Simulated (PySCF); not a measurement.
# Electric field gradients of `[O]=[Mo](=[O])([CH2][SiH3])[CH2][SiH3]`, C₂H₁₀MoO₂Si₂

Bonds: Mo1-O2, Mo1-O3, Mo1-C4, Mo1-C11, C4-Si5, C11-Si12. C4 carries H6, H7; Si5 carries H8, H9, H10; C11 carries H13, H14; Si12 carries H15, H16, H17.

Level of theory for the field gradients with picture change: PBE0/pcSseg-1 (x2c-TZVPall-2c with s functions decontracted on Mo, pcSseg-1 with s functions decontracted on Si), two-component X2C with spin–orbit coupling (screened-nuclear two-electron part), gas phase, Gaussian nuclear model, PBE0-D3(BJ)/def2-SVP geometry (PySCF 2.14.0).

Quadrupole moments (barn): 95Mo -0.022, 17O -0.02558. Density functionals give field gradients at transition metals only roughly, most of all for d10 centres.

(1) Give Vzz, the asymmetry η and eQq/h.

(2) What do the heavy atoms' gradients become without picture change?

## Answers

(1) 
```tsv
nucleus	atoms	Vzz (au)	η	eQq/h (MHz)
95Mo	Mo1	-1.233	0.88	6.37
17O	O2/O3	-0.582	0.62	3.50
```

(2) 
```csv
atoms,with picture change,without
Mo1,-1.233,-1.318
```

Vzz in au. Without picture change the untransformed operator acts on decoupled orbitals, whose amplitude near the nucleus is too large.

Run time: the PySCF run behind this (17 atoms in its input) took 8.3 min on one thread of Arm Neoverse V1, with a peak memory of 1.9 GiB. The host was shared, so the time is rough.
